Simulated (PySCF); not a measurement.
**`InChI=1S/C6H4BrCl/c7-5-2-1-3-6(8)4-5/h1-4H`**

Geometry (Å), atoms numbered from 1 in this order:
```xyz
12

Cl   -2.6434   -2.4161    0.0827
C    -1.4146   -1.1983    0.0335
C    -1.7761    0.1478    0.0668
C    -0.7755    1.1156    0.0270
C     0.5685    0.7555   -0.0452
C     0.9017   -0.5979   -0.0774
Br    2.7150   -1.1065   -0.1752
C    -0.0779   -1.5881   -0.0387
H    -2.8295    0.4244    0.1232
H    -1.0480    2.1730    0.0528
H     1.3519    1.5138   -0.0761
H     0.1880   -2.6449   -0.0640
```

Theory: quadratic response CAM-B3LYP/aug-cc-pVDZ first hyperpolarisability, Taylor convention, gas phase in PySCF 2.14.0. Geometry: PBE0-D3(BJ)/def2-SVP.

The calculation is non-relativistic, which matters for the atoms heavier than Zn.

Q: Give the tensor of the second harmonic β(−2ω;ω,ω) at 1907 nm in the axes of these coordinates.

A: In au, Taylor convention; rows are the first index (the induced dipole):
|  | xx | yy | zz | xy | xz | yz |
| --- | --- | --- | --- | --- | --- | --- |
| x | +42.0 | -53.2 | -19.3 | -94.3 | -5.2 | +3.5 |
| y | -94.0 | -61.6 | -18.4 | -52.9 | +3.5 | +2.4 |
| z | -5.1 | +2.4 | +2.4 | +3.5 | -19.0 | -18.2 |

Norm of βᵢ = ⅓ Σⱼ (βᵢⱼⱼ + βⱼᵢⱼ + βⱼⱼᵢ): 176.6 au, hyper-Rayleigh value 80.4 au.

Run time: the PySCF run behind this (12 atoms in its input) took 52 s (wall time) on one thread of Intel Xeon Platinum 8488C, with a peak memory of 1.2 GiB. The host was shared with other jobs, which can slow a run.
